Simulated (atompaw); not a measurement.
# Which change was made? (Rn, PAW (atompaw))

```json
{"Element": "Rn", "Generator": "atompaw 4.2.0.5", "Type": "PAW", "Functional": "LDA (PW92)", "Relativity": "scalar-relativistic", "Frozen core": "[Xe] 4f14 5d10", "Valence charge": "8", "Reference configuration": "6s2 6p4 (charge +2)", "Partial waves": "6s (bound): rc 1.85 bohr; 6s channel at 1.55 Ry: rc 1.85 bohr; 6p (bound): rc 1.95 bohr; 6p channel at -1.5 Ry: rc 1.95 bohr", "Local potential": "ultrasoft scheme with l = 2 at -0.5 Ry, radius 1.65 bohr", "Core correction": "smooth core density matched at 1.25 bohr", "Augmentation charge": "besselshape compensation charge, radius 1.75 bohr; PAW radius 1.95 bohr; waves and projectors: custom polynom gramschmidtortho"}
```

Cutoffs, loose and tight: the cutoffs (Ry, on a coarse ladder) from which the occupation-weighted sum of valence levels, in a spherical-Bessel basis at the reference potential, stays within 10 and 1 mRy of its value at 400 Ry. They see the waves, projectors and local potential, not the compensation charge or the core.

The base gives: outcome: generated; cutoff, loose: 21 Ry; cutoff, tight: 35 Ry; bound ghosts: p.

(1) After one change the result is: outcome: generated; cutoff, loose: 8 Ry; cutoff, tight: 12 Ry; bound ghosts: none. Which change was it?
A. all radii scaled by about 1.31 (s 2.42, p 2.54 bohr); local potential ultrasoft scheme with l = 2 at -0.5 Ry, radius 2.16 bohr; augmentation besselshape compensation charge, radius 2.28 bohr; PAW radius 2.54 bohr; waves and projectors: custom polynom gramschmidtortho; core correction smooth core density matched at 1.62 bohr
B. waves 6s (bound); 6s channel at 1.55 Ry; 6p (bound); 6p channel at -1.5 Ry; augmentation besselshape compensation charge, radius 1.75 bohr; PAW radius 1.95 bohr; waves and projectors: bloechl
C. augmentation besselshape compensation charge, radius 1.75 bohr; PAW radius 1.95 bohr; waves and projectors: custom rrkj gramschmidtortho
D. local potential troulliermartins scheme with l = 2 at -0.5 Ry, radius 1.65 bohr
E. reference 6s2 6p4.5

## Answers

(1) A. The others give: waves 6s (bound); 6s channel at 1.55 Ry; 6p (bound); 6p channel at -1.5 Ry; augmentation besselshape compensation charge, radius 1.75 bohr; PAW radius 1.95 bohr; waves and projectors: bloechl → outcome: failed: atompaw: terminating projector 1000 | augmentation besselshape compensation charge, radius 1.75 bohr; PAW radius 1.95 bohr; waves and projectors: custom rrkj gramschmidtortho → outcome: generated; cutoff, loose: 15 Ry; cutoff, tight: 35 Ry; bound ghosts: p | reference 6s2 6p4.5 → outcome: generated; cutoff, loose: 30 Ry; cutoff, tight: 35 Ry; bound ghosts: p | local potential troulliermartins scheme with l = 2 at -0.5 Ry, radius 1.65 bohr → outcome: failed: atompaw: The overlap operator has at least one negative eigenvalue!.

Run times: 6 timed runs behind this (2 unconverged or failed) lasted 9.7 to 14 s of wall time each (median 13 s), on one thread (processor not recorded).
